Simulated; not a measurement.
All-electron atom: the fluorine ion F+ in [He] 2s2 2p(up 3, down 1) (the NIST ground configuration).

Method: scalar-relativistic Kohn-Sham, BLYP, spin-polarised, spherical densities, point nucleus; computed with a radial shooting solver on a logarithmic mesh with Libxc functionals.

Energy parts (eV):
total: -2699.260
kinetic: 2698.402
electron-nucleus: -6325.178
Hartree: 1196.571
exchange-correlation: -269.055

Orbitals (lengths in bohr, moments of r in powers of bohr; <r^-3> diverges for s and p1/2):
orbital	occ.	eigenvalue (eV)	<r^-3>
1s up	1	-685.2589	-
1s down	1	-683.6639	-
2s up	1	-48.7990	-
2s down	1	-44.9256	-
2p up	3	-29.8769	9.362
2p down	1	-26.0107	8.777

The highest occupied level is 2p down at -26.011 eV. Summed over all electrons, <r^2> = 7.263 bohr^2, which gives a Langevin (diamagnetic) susceptibility term of -5.75 x 10^-6 cm^3/mol.

Time and hardware: the run behind this took 0.06 s (wall time) on one thread (processor not recorded).
